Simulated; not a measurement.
Values are calculated unless marked as measured or tabulated.
At LXXXIII, configuration [He] 2s1 (the NIST ground configuration). Level of theory: scalar-relativistic Kohn-Sham, r2SCAN, spin-polarised, spherical densities, finite nucleus; open shells are filled with parallel spins first (spin-orbit coupling, left out, can overturn this in heavy ions); meta-GGA in the generalised Kohn-Sham scheme; Fermi nuclear charge, rms radius 5.5391 fm (a radial shooting solver on a logarithmic mesh with Libxc functionals).

Normalised radial functions P(r) = r R(r), r in bohr:

r,1s up,1s down,2s up
0.0006522,1.8388,1.8382,0.7260
0.000784,2.1027,2.1020,0.8285
0.0009424,2.3986,2.3979,0.9428
0.001142,2.7435,2.7426,1.0749
0.001373,3.1096,3.1086,1.2135
0.00165,3.5103,3.5092,1.3632
0.001983,3.9436,3.9424,1.5219
0.002403,4.4255,4.4243,1.6934
0.002888,4.9077,4.9063,1.8581
0.003472,5.3972,5.3958,2.0151
0.004207,5.8967,5.8953,2.1587
0.005056,6.3401,6.3388,2.2617
0.006078,6.7186,6.7173,2.3115
0.007364,7.0057,7.0046,2.2817
0.008852,7.1370,7.1363,2.1473
0.01064,7.0887,7.0883,1.8811
0.01279,6.8293,6.8294,1.4582
0.0155,6.3164,6.3172,0.8326
0.01863,5.6018,5.6033,0.0584
0.02239,4.7109,4.7122,-0.8570
0.02713,3.6720,3.6729,-1.8929
0.03261,2.6723,2.6727,-2.8534
0.0392,1.7720,1.7718,-3.6433
0.0475,1.0253,1.0236,-4.1318
0.05709,0.5289,0.5269,-4.1705
0.06862,0.2318,0.2304,-3.7679
0.08249,0.0835,0.0829,-3.0169
0.09995,0.0224,0.0222,-2.0671
0.1201,0.0047,0.0047,-1.2228
0.1444,0.0007,0.0007,-0.5997
0.175,0.0001,0.0001,-0.2249
0.2103,0.0000,0.0000,-0.0670

1s up: eigenvalue -107298 eV, 0 radial nodes, <r> = 0.0152 bohr, 90 % of the charge inside 0.0280 bohr. 1s down: eigenvalue -107267 eV, 0 radial nodes, <r> = 0.0152 bohr, 90 % of the charge inside 0.0280 bohr. 2s up: eigenvalue -27069 eV, 1 radial node at r = 0.0189 bohr, <r> = 0.0617 bohr, 90 % of the charge inside 0.0956 bohr.

Run time: the calculation behind this took 0.04 s on one thread (processor not recorded).
